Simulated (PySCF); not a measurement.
A PySCF script (with the pyscf-properties extension) for the NMR shieldings of `C[C](C)(C)[Ga@@H-]([NH3+])[CH](F)F`, C5H14F2GaN, on a GFN2-xTB geometry:

```python
import basis_set_exchange as bse
import numpy as np
from pyscf import gto, dft
from pyscf.prop import nmr

atoms = """
C    -1.678020   -1.193788   -1.103418
C    -1.053454   -0.159095   -0.159515
C    -1.168275   -0.658395    1.281411
C    -1.810650    1.161948   -0.312481
Ga    0.922336    0.072211   -0.715152
N     1.776737    1.657838    0.509836
C     2.373056   -1.237371   -0.042189
F     3.466850   -0.470192   -0.468160
F     2.350539   -1.027056    1.335047
H    -2.739501   -1.333171   -0.886583
H    -1.173455   -2.157944   -0.999228
H    -1.577907   -0.866095   -2.141506
H    -0.777540    0.084887    1.979390
H    -2.207812   -0.860383    1.546457
H    -0.595492   -1.579140    1.410208
H    -1.445499    1.904749    0.399996
H    -1.677017    1.557715   -1.321194
H    -2.879196    1.020716   -0.138540
H     1.345436    0.696435   -2.095723
H     2.760160    1.691234    0.238580
H     1.740247    1.419589    1.500583
H     1.379452    2.585451    0.379523
H     2.664254   -2.283156   -0.187266
"""
names = dict.fromkeys(["C", "Ga", "N", "F", "H"], "pcSseg-1")
basis = {el: gto.basis.parse(bse.get_basis(n, elements=[el], fmt="nwchem")) for el, n in names.items()}
mol = gto.M(atom=atoms, basis=basis, charge=0, verbose=0)
mf = dft.RKS(mol, xc="PBE0")
mf.grids.level = 2
mf.grids.alignment = dft.numint.BLKSIZE   # the property module wants whole blocks of grid points
mf.conv_tol = 1e-9
mf.kernel()

calc = nmr.RKS(mf)   # GIAO
C = mf.mo_coeff
Co = C[:, mf.mo_occ > 0]
resp = mf.gen_response(singlet=True, hermi=2)
def vind(x):   # induced exchange potential for any number of trial vectors
    d = np.einsum("pi,xij,qj->xpq", C, 2 * x.reshape(-1, C.shape[1], Co.shape[1]), Co, optimize=True)
    return np.einsum("xpq,pi,qj->xij", resp(d - d.transpose(0, 2, 1)), C, Co, optimize=True).ravel()
mo1, _ = nmr.rhf.solve_mo1(calc, with_cphf=vind)
sigma = calc.kernel(mo1)
for i, s in enumerate(sigma):   # ppm
    print("%2d %-2s %9.2f" % (i, mol.atom_pure_symbol(i), np.trace(s) / 3))
```

**Question.** What does it print?

**Answer.** 
```
 0 C     156.57
 1 C     159.33
 2 C     154.57
 3 C     154.66
 4 Ga   1495.97
 5 N     241.40
 6 C      43.25
 7 F     310.68
 8 F     315.85
 9 H      30.99
10 H      30.36
11 H      30.26
12 H      30.56
13 H      30.86
14 H      30.07
15 H      30.72
16 H      30.13
17 H      30.86
18 H      27.17
19 H      29.01
20 H      29.27
21 H      30.00
22 H      24.77
```

These numbers come from an equivalent density-fitted implementation of the same equations, which agrees with the script to about 0.01 ppm for H and up to a few tenths of a ppm for heavy atoms, so last digits may differ.

Relativistic effects, spin–orbit coupling among them, are left out; they matter for Ga and for the light atoms bonded to it.

Size and cost of the density-fitted run: 247 basis functions, 74 s wall time on 1 thread of an Arm Neoverse V1, shared host; peak memory 1.2 GiB.
